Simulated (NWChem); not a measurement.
System meant: C$_{2}$H$_{7}$N$_{2}$, doublet; SMILES C(N)C[NH]

The following NWChem deck was run.

```
start job
memory heap 200 mb stack 900 mb global 1100 mb
geometry units angstroms noautoz
  N     -0.111442     1.966231     0.114126
  C      0.469582     0.667946     0.000085
  C     -0.494547    -0.513637     0.079919
  N      0.217056    -1.763637    -0.087011
  H     -1.012940     1.933322    -0.386923
  H      1.267956     0.558206     0.758178
  H      0.994227     0.600941    -0.979194
  H     -1.227767    -0.417265    -0.740759
  H     -1.074961    -0.429306     1.024487
  H      0.814560    -1.940362     0.718962
  H     -0.433839    -2.544007    -0.132242
end
basis spherical
  N library def2-svp
  C library def2-svp
  H library def2-svp
end
dft
  odft
  mult 3
  xc b3lyp
  iterations 150
  mulliken
end
task dft energy
```

End of the output:

```
 ==============================================================================
                                 internuclear angles
 ------------------------------------------------------------------------------
        center 1       |       center 2       |       center 3       |  degrees
 ------------------------------------------------------------------------------
    2 C                |   1 N                |   5 H                |   106.73
    1 N                |   2 C                |   3 C                |   116.28
    1 N                |   2 C                |   6 H                |   109.23
    1 N                |   2 C                |   7 H                |   108.48
    3 C                |   2 C                |   6 H                |   110.06
    3 C                |   2 C                |   7 H                |   107.28
    6 H                |   2 C                |   7 H                |   104.88
    2 C                |   3 C                |   4 N                |   110.59
    2 C                |   3 C                |   8 H                |   108.22
    2 C                |   3 C                |   9 H                |   108.38
    4 N                |   3 C                |   8 H                |   108.41
    4 N                |   3 C                |   9 H                |   114.83
    8 H                |   3 C                |   9 H                |   106.14
    3 C                |   4 N                |  10 H                |   110.29
    3 C                |   4 N                |  11 H                |   110.67
   10 H                |   4 N                |  11 H                |   106.10
 ------------------------------------------------------------------------------
                            number of included internuclear angles:         16
 ==============================================================================

 Summary of "ao basis" -> "" (spherical)
 ------------------------------------------------------------------------------
       Tag                 Description            Shells   Functions and Types
 ---------------- ------------------------------  ------  ---------------------
 N                          def2-svp                 6       14   3s2p1d
 C                          def2-svp                 6       14   3s2p1d
 H                          def2-svp                 3        5   2s1p

                                 NWChem DFT Module
                                 -----------------

 Summary of "ao basis" -> "ao basis" (spherical)
 ------------------------------------------------------------------------------
       Tag                 Description            Shells   Functions and Types
 ---------------- ------------------------------  ------  ---------------------
 N                          def2-svp                 6       14   3s2p1d
 C                          def2-svp                 6       14   3s2p1d
 H                          def2-svp                 3        5   2s1p

  number of electrons :                   33
  multiplicity        :                    3
 ------------------------------------------------------------------------
  no. of electrons and multiplicity not compatible                  33
 ------------------------------------------------------------------------
 ------------------------------------------------------------------------
  current input line :
    28: task dft energy
 ------------------------------------------------------------------------
 ------------------------------------------------------------------------
 There is an error in the input file
 ------------------------------------------------------------------------
 For more information see the NWChem manual at https://nwchemgit.github.io

0: no. of electrons and multiplicity not compatible:Received an Error in Communication
```

Find the fault in this run and fix the input.

The program refused the input. Cause: the multiplicity doesn't fit the number of electrons (an even count wants an odd multiplicity, and the reverse). This input runs:
```
start job
memory heap 200 mb stack 900 mb global 1100 mb
geometry units angstroms noautoz
  N     -0.111442     1.966231     0.114126
  C      0.469582     0.667946     0.000085
  C     -0.494547    -0.513637     0.079919
  N      0.217056    -1.763637    -0.087011
  H     -1.012940     1.933322    -0.386923
  H      1.267956     0.558206     0.758178
  H      0.994227     0.600941    -0.979194
  H     -1.227767    -0.417265    -0.740759
  H     -1.074961    -0.429306     1.024487
  H      0.814560    -1.940362     0.718962
  H     -0.433839    -2.544007    -0.132242
end
basis spherical
  * library def2-svp
end
dft
  odft
  mult 2
  xc b3lyp
  iterations 150
  mulliken
end
task dft energy
```
It converges to -189.70887 Ha (B3LYP/def2-SVP, spin-unrestricted).
